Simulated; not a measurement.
`B[SiH2]CCl` + HBr → `ClC[SiH2]Br` + BH₃  (cleavage of the Si–B bond)

Computed with an electronic-structure code on PBE0-D4/def2-TZVP structures; ΔE is electronic, products minus reactants. CCSD(T)/CBS adds triple-zeta CCSD(T) − MP2 to the extrapolated MP2 energy (def2 sets, frozen cores). This one scheme is used for every species. For Br outer-core shells are correlated without core-valence functions, which leaves a few kJ/mol of doubt a bond. Scalar relativity is left out up to krypton. Each species was taken in one conformer, which may not be the lowest. Close contacts that the SMILES don't draw, and that count in the energies: Cl···B 2.22 Å in `B[SiH2]CCl`.

`B[SiH2]CCl`:

Z-matrix (Å, degrees):
```
B
Cl 1 2.224
Si 1 2.017 2 82.2
H 1 1.198 2 100.3 3 -117.0
H 1 1.196 2 103.0 3 121.3
C 2 1.821 1 86.8 3 14.0
H 3 1.491 1 121.0 2 -127.5
H 3 1.490 1 117.9 2 97.4
H 6 1.088 2 107.2 1 -138.3
H 6 1.089 2 106.1 1 104.2
```

HBr:

Cartesian coordinates in Å:
```
Br -0.440 -0.019 -0.557
H 0.440 0.019 0.557
```

`ClC[SiH2]Br`:

Z-matrix (Å, degrees):
```
C
Si 1 1.876
Cl 1 1.780 2 110.8
H 1 1.092 2 110.1 3 119.3
H 1 1.090 2 111.5 3 -120.4
Br 2 2.214 1 109.7 3 65.6
H 2 1.484 1 109.0 3 -176.3
H 2 1.479 1 110.2 3 -54.1
```

BH₃:

Cartesian coordinates in Å:
```
B 0.000 0.000 0.000
H -0.686 0.093 0.972
H 0.297 0.978 -0.617
H 0.389 -1.071 -0.356
```

```tsv
species	CCSD/CBS(def2) energy (Eh)
`B[SiH2]CCl`	-815.24376
HBr	-2573.91032
`ClC[SiH2]Br`	-3362.65024
BH₃	-26.54949
```

Question: Work out ΔE.

Answer: ΔE = (-3362.65024) + (-26.54949) − (-815.24376) − (-2573.91032) = -0.04565 Eh = -28.6 kcal/mol. CCSD(T)/CBS gives -26.8 kcal/mol.

Largest T1 diagnostic among the species: 0.011.

In def2-TZVPP, CCSD(T) changes the Hartree–Fock value by +12.6 kcal/mol (the triples alone add +1.8 kcal/mol) and MP2 changes it by +10.5 kcal/mol. From PBE to PBE0 (25 % exact exchange), in def2-TZVPP and without D4, ΔE moves by −3.0 kcal/mol.

Wall times of runs on species here (2 to 10 atoms): PBE0-D4/def2-TZVPP single point (4 runs), 0.45 to 4.1 s each on 2 to 4 threads; PBE0-D4/def2-TZVP vibrational analysis (3 runs), 3.5 s to 2.9 min each on 2 threads; PBE0-D4/def2-TZVP relaxation (4 runs), 2 to 49 s each on 2 to 4 threads; CCSD(T)/def2-TZVPP single point (4 runs), 0.85 s to 1.9 min each on 2 to 4 threads. They ran on various AMD EPYC and Arm Neoverse processors (where recorded). Some hosts were shared, so the times are rough. The program was a development build.
